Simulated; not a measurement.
An input meant for As(NMe2)3 (C₆H₁₈AsN₃) (charge 0, singlet; scaled by 1.25).

```yaml
crystal:
  periodic: [false, false, false]
  atoms:
    - {symbol: As, position_ang: [0.120030, 0.253201, 1.317262]}
    - {symbol: N, position_ang: [2.073072, 0.258567, 0.061745]}
    - {symbol: C, position_ang: [3.577427, -0.282038, 0.902449]}
    - {symbol: C, position_ang: [2.100464, 0.029514, -1.729235]}
    - {symbol: H, position_ang: [3.873557, -1.623795, 0.687625]}
    - {symbol: H, position_ang: [3.459608, -0.090472, 2.261880]}
    - {symbol: H, position_ang: [4.671022, 0.449184, 0.469398]}
    - {symbol: H, position_ang: [0.927465, 0.492068, -2.276998]}
    - {symbol: H, position_ang: [3.144487, 0.745547, -2.290854]}
    - {symbol: H, position_ang: [2.267204, -1.298991, -2.099991]}
    - {symbol: N, position_ang: [-1.007727, 1.726435, -0.133684]}
    - {symbol: C, position_ang: [-2.786368, 1.893527, 0.184004]}
    - {symbol: C, position_ang: [-0.211028, 3.340574, -0.360188]}
    - {symbol: H, position_ang: [-3.077066, 2.726432, 1.259949]}
    - {symbol: H, position_ang: [-3.342441, 0.661820, 0.434041]}
    - {symbol: H, position_ang: [-3.408492, 2.431829, -0.926387]}
    - {symbol: H, position_ang: [1.145444, 3.183239, -0.513930]}
    - {symbol: H, position_ang: [-0.708849, 3.948379, -1.497080]}
    - {symbol: H, position_ang: [-0.428382, 4.215281, 0.699969]}
    - {symbol: N, position_ang: [-1.162038, -1.581083, 0.703021]}
    - {symbol: C, position_ang: [-1.146220, -2.993771, 1.829087]}
    - {symbol: C, position_ang: [-1.563784, -1.998508, -1.006899]}
    - {symbol: H, position_ang: [-2.395508, -3.589589, 1.888183]}
    - {symbol: H, position_ang: [-0.818598, -2.584695, 3.103354]}
    - {symbol: H, position_ang: [-0.240826, -3.981021, 1.454649]}
    - {symbol: H, position_ang: [-1.562315, -0.860067, -1.777608]}
    - {symbol: H, position_ang: [-0.673547, -2.908866, -1.562038]}
    - {symbol: H, position_ang: [-2.826579, -2.562716, -1.081737]}
basis:
  gaussian: {orbitals: def2-mTZVPP}
hamiltonian: {xc: {name: CCSD(T)}}
```

```sh
$ dft run in.yaml --threads 6 --pin off --events-out ev --progress --plain --max-ram 7833MiB
```

Predict how the program answers.

The input was rejected before any iteration. The method's name isn't one that the program takes here.
```
Error: YAML parse error: error: line 34 column 19: hamiltonian.xc: no functional is named "CCSD(T)"; the names, which are not case-sensitive, are SVWN5, SPW92, PBE, PBE0, PBEsol, revPBE, revPBE0, RPBE, rPW86-PBE, HSE06, wPBEh, LC-wPBE, HISS, HF, BLYP, B3LYP, B3LYP5, BHLYP, CAM-B3LYP, r2SCAN, r2SCANh, r2SCAN0, r2SCAN50, B97, wB97, wB97X, wB97X-V, B97M-V, wB97M-V, B2PLYP, B2GP-PLYP, PBE0-DH, PBE-QIDH
32 | basis:
33 |   gaussian: {orbitals: def2-mTZVPP}
34 | hamiltonian: {xc: {name: CCSD(T)}}
```

The run behind this (28 atoms in its input) lasted 0.05 s of wall time on 6 threads of Intel Xeon at 2.5 GHz. The host was shared with other jobs. The program was a development build.
